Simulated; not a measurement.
The numbers below are computed, except where a source is named.
Species: the silver ion Ag3+. Configuration: [Kr] 4d8.

Code: a radial shooting solver on a logarithmic mesh with Libxc functionals. Model: scalar-relativistic Kohn-Sham, RPBE, spin-polarised, spherical densities, point nucleus; open shells are filled with parallel spins first (spin-orbit coupling, left out, can overturn this in heavy ions).

Energy parts (Ry):
| part | energy |
|---|---|
| total | -10627.92050 |
| kinetic | 11041.83004 |
| electron-nucleus | -25564.60006 |
| Hartree | 4191.27362 |
| exchange-correlation | -296.42409 |

Orbitals (lengths in bohr, moments of r in powers of bohr; <r^-3> diverges for s and p1/2):
orbital  occ.  eigenvalue (Ry)  <r^-3>
1s up       1        -1864.759       -
1s down     1        -1864.760       -
2s up       1        -277.0569       -
2s down     1        -277.0267       -
2p up       3        -248.7714    3777
2p down     3        -248.7487    3778
3s up       1        -53.16307       -
3s down     1        -53.14929       -
3p up       3        -43.87708   675.4
3p down     3        -43.86090   675.2
3d up       5        -29.25418   92.27
3d down     5        -29.22757   92.25
4s up       1         -9.87779       -
4s down     1         -9.75926       -
4p up       3         -7.16964   113.5
4p down     3         -7.04748   113.9
4d up       5         -3.26439   10.10
4d down     3         -3.14528   10.05

The highest occupied level is 4d down at -42.794 eV. Spin moment in Bohr magnetons: 2. The density falls to 0.001 e/bohr^3 at r = 3.08 bohr.

The run behind this needed 0.22 s (wall time) on one thread (processor not recorded).
